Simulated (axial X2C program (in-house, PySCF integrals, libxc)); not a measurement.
## DsF⁻: the levels of the configuration d8 s2 p(π)0

Calculated with an axial X2C code built on PySCF integrals: two-component X2C with atomic mean-field Coulomb and Gaunt terms, basis Ds dyall-v3z, F dyall-av3z (cores contracted in-house). Orbitals come from Hartree–Fock averaged over the configuration Ds d8 s2 p(π)0; CI then distributes these electrons over the d, s, p(π) shells of Ds.

R = 2.286 Å (near the minimum of the configuration average).

Active spinors (ω > 0):

| shell | ω | ε (eV) | character |
| --- | --- | --- | --- |
| d | 3/2 | -4.52 | 99% Ds d |
| d | 1/2 | -3.69 | 88% Ds d, 5% Ds s, 3% F p |
| d | 5/2 | -2.21 | 100% Ds d |
| d | 3/2 | -1.90 | 97% Ds d |
| d | 1/2 | -1.14 | 83% Ds d, 9% Ds p, 3% F p |
| p(π) | 1/2 | 7.45 | 86% Ds p, 5% F p, 4% Ds d |
| p(π) | 3/2 | 7.51 | 92% Ds p, 4% F p |

Filled shells are left out: they mix freely with the closed shells.

Lowest levels of this model:

```json
{"Ω": "2", "energy (cm⁻¹)": "0", "g∥": "5.07", "configuration": "97% d8 s2"}
{"Ω": "0", "energy (cm⁻¹)": "173", "g∥": "0.00", "configuration": "97% d8 s2"}
{"Ω": "1", "energy (cm⁻¹)": "284", "g∥": "2.29", "configuration": "97% d8 s2"}
{"Ω": "3", "energy (cm⁻¹)": "1104", "g∥": "7.63", "configuration": "97% d8 s2"}
{"Ω": "2", "energy (cm⁻¹)": "3982", "g∥": "4.49", "configuration": "96% d8 s2"}
{"Ω": "4", "energy (cm⁻¹)": "4796", "g∥": "9.99", "configuration": "95% d8 s2"}
{"Ω": "0", "energy (cm⁻¹)": "8466", "g∥": "0.00", "configuration": "94% d8 s2"}
{"Ω": "1", "energy (cm⁻¹)": "10104", "g∥": "2.19", "configuration": "93% d8 s2"}
{"Ω": "0", "energy (cm⁻¹)": "13638", "g∥": "0.00", "configuration": "96% d8 s2"}
{"Ω": "1", "energy (cm⁻¹)": "15329", "g∥": "2.37", "configuration": "95% d8 s2"}
{"Ω": "4", "energy (cm⁻¹)": "16159", "g∥": "11.04", "configuration": "95% d7 s2 p(π)1"}
{"Ω": "2", "energy (cm⁻¹)": "16496", "g∥": "4.20", "configuration": "92% d8 s2"}
{"Ω": "3", "energy (cm⁻¹)": "17385", "g∥": "7.45", "configuration": "61% d7 s2 p(π)1 + 37% d8 s2"}
{"Ω": "0", "energy (cm⁻¹)": "17999", "g∥": "0.00", "configuration": "98% d7 s2 p(π)1"}
{"Ω": "1", "energy (cm⁻¹)": "18180", "g∥": "2.78", "configuration": "69% d7 s2 p(π)1 + 28% d8 s2"}
{"Ω": "2", "energy (cm⁻¹)": "18382", "g∥": "5.68", "configuration": "92% d7 s2 p(π)1 + 6% d8 s2"}
{"Ω": "3", "energy (cm⁻¹)": "18975", "g∥": "6.91", "configuration": "54% d8 s2 + 44% d7 s2 p(π)1"}
{"Ω": "0", "energy (cm⁻¹)": "19978", "g∥": "0.00", "configuration": "65% d8 s2 + 32% d7 s2 p(π)1"}
{"Ω": "5", "energy (cm⁻¹)": "20083", "g∥": "11.88", "configuration": "99% d7 s2 p(π)1"}
{"Ω": "0", "energy (cm⁻¹)": "21161", "g∥": "0.00", "configuration": "63% d7 s2 p(π)1 + 34% d8 s2"}
{"Ω": "3", "energy (cm⁻¹)": "21530", "g∥": "6.61", "configuration": "92% d7 s2 p(π)1 + 6% d8 s2"}
{"Ω": "4", "energy (cm⁻¹)": "22160", "g∥": "8.86", "configuration": "98% d7 s2 p(π)1"}
{"Ω": "0", "energy (cm⁻¹)": "22435", "g∥": "0.00", "configuration": "83% d8 s2 + 13% d7 s2 p(π)1"}
{"Ω": "0", "energy (cm⁻¹)": "23205", "g∥": "0.00", "configuration": "81% d7 s2 p(π)1 + 14% d8 s2"}
```

g∥ is the magnitude of 2⟨Lz + ge Sz⟩ for the +Ω component.

Problem. From Ω and g∥ of the lowest level, whose 2⟨Lz + ge Sz⟩ is positive, find ⟨Sz⟩ and ⟨Lz⟩ (ge = 2.0023).

Solution. Ω = ⟨Lz⟩ + ⟨Sz⟩ = 2 and ⟨Lz⟩ + ge⟨Sz⟩ = 2.535, so ⟨Sz⟩ = 0.53 and ⟨Lz⟩ = 1.47.

Occupations of the active spinors in the lowest level by ω, shell by shell in order of energy: -5/2: 0.67; -3/2: 0.98 0.33 0.01; -1/2: 0.99 0.33 0.99 0.02; 1/2: 0.98 0.70 0.99 0.02; 3/2: 1.00 1.00 0.01; 5/2: 1.00. The leading determinant has weight 0.64 among 911.

This point took 2.3 s on 1 thread of Arm Neoverse V1, on a shared host.

There is no dynamic correlation: spin–orbit spacings and, for f shells, spacings inside one term are the most reliable numbers, splittings between terms come out too wide, and energies between configurations are not reliable, so the lowest level need not be the ground state of the molecule. For d shells the ligand-field splittings (σ, π, δ) and their order can be off by a thousand cm⁻¹ or more. At most 4 roots were kept for each Ω > 0 (twice that for Ω = 0) within 3.2 eV of the lowest, so higher up levels can be missing between those listed; levels with Ω > 0 are doubly degenerate and listed once, Ω = 0 levels singly. Some active spinors are only partly of the character that their shell is named for, so the shell names and counts are nominal. States that fill the shells left empty in the average are placed too high. For an anion, levels above electron detachment are held by the basis set.
